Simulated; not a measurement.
Calculated with an electronic-structure code (gas phase, PBE0-D4/def2-TZVP geometries, no zero-point term in ΔE). CCSD(T)/CBS is the MP2 limit (def2-TZVPP, def2-QZVPP) plus CCSD(T) − MP2 in def2-TZVPP, frozen cores. This one scheme is used for every species. DFT in def2-TZVPP. B3LYP here is the variant with VWN-RPA as its local correlation; programs differ in this. One conformer a species, not always the lowest.

`N=C(S)N[SiH2]F` + `C=S` → `F[SiH2]C=S` + `N=C(N)S`  (formal exchange of groups at the Si–N bond)

```tsv
species	B3LYP energy (Eh)
`N=C(S)N[SiH2]F`	-938.40497
`C=S`	-437.51083
`F[SiH2]C=S`	-827.59158
`N=C(N)S`	-548.30032
```

Task: Work out ΔE.

Result: ΔE = (-827.59158) + (-548.30032) − (-938.40497) − (-437.51083) = 0.02390 Eh = +62.7 kJ/mol. CCSD(T)/CBS gives +68.2 kJ/mol.

Largest T1 diagnostic among the species: 0.016.

From PBE to PBE0 (25 % exact exchange), in def2-TZVPP and without D4, ΔE moves by +5.1 kJ/mol. The D4 term adds +4.2 kJ/mol with B3LYP and +2.6 kJ/mol with PBE0; it sums over pairs of atoms, weighted by their polarisabilities, and B3LYP, whose exchange is more repulsive, gets the larger term. In def2-TZVPP, CCSD(T) changes the Hartree–Fock value by −5.0 kJ/mol (the triples alone add −1.0 kJ/mol) and MP2 changes it by −4.1 kJ/mol.

Wall-clock times of runs on species here (4 to 11 atoms): PBE0-D4/def2-TZVPP single point (4 runs), 0.6 to 3.3 s each; PBE0-D4/def2-TZVP vibrational analysis (3 runs), 12 to 83 s each. They ran on 2 to 4 threads of various Arm Neoverse and Intel Xeon processors. The hosts were shared, and the program was a development build.
